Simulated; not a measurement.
Reactions of C4H2F4 (`FCC#CC(F)(F)F`).

Isolated molecules relaxed with PBE0-D4/def2-TZVP; ΔE leaves out vibrations. CCSD(T)/CBS adds triple-zeta CCSD(T) − MP2 to the extrapolated MP2 energy (def2 sets, frozen cores). This one scheme is used for every species, atoms too. For atomizations the MP2-based limit and the directly extrapolated one differ by several kJ/mol either way, and by 10 to 25 for some Ge, Se and Sn compounds, so smaller differences from it don't rank the levels. DFT in def2-TZVPP. B3LYP here is the variant with VWN-RPA as its local correlation; programs differ in this. No spin–orbit coupling; open shells (•) take unrestricted orbitals. Spin–orbit coupling would lower the free atoms: a little for C, F. One conformer a species, not always the lowest.

```csv
reaction,CCSD(T)/CBS(def2) (kJ/mol)
`FCC#CC(F)(F)F` + H₂ → `FCC#CC(F)F` + H–F,-61
`FCC#CC(F)(F)F` → 4 C• + 4 F• + 2 H•,4342
`FCC#CC(F)(F)F` + H₂ → `C#CC(F)(F)F` + `CF`,-47
`FCC#CC(F)(F)F` + `N=C=O` → `O=C=NCF` + `C#CC(F)(F)F`,23
`FCC#CC(F)(F)F` + `N[SiH](O)F` → `N[SiH](F)OCF` + `C#CC(F)(F)F`,25
`FCC#CC(F)(F)F` → `FC1=C(F)C(F)(F)C1`,-10
`FCC#CC(F)(F)F` + `C=C` → `C=CC#CCF` + `FC(F)F`,?
`FCC#CC(F)(F)F` + CH₃NH₂ → `CNC#CCF` + `FC(F)F`,?
```

(1) Fill in the missing values. (Estimate.)

Largest T1 diagnostic: 0.018, for `N=C=O`.

Results:

(1) Computed: `FCC#CC(F)(F)F` + `C=C` → `C=CC#CCF` + `FC(F)F`: -43.5 kJ/mol; `FCC#CC(F)(F)F` + CH₃NH₂ → `CNC#CCF` + `FC(F)F`: -5.5 kJ/mol.

Wall-clock times of runs on species here (2 to 12 atoms): PBE0-D4/def2-TZVPP single point (16 runs), 0.05 to 8.5 s each on 2 to 4 threads; CCSD(T)/def2-TZVPP single point (16 runs), 0.1 s to 13 min each on 2 to 4 threads, plus one NVIDIA H100 GPU for one of the runs. They ran on various AMD EPYC, Arm Neoverse and Intel Xeon processors (where recorded). Some hosts and some GPUs were shared, and the program was a development build.
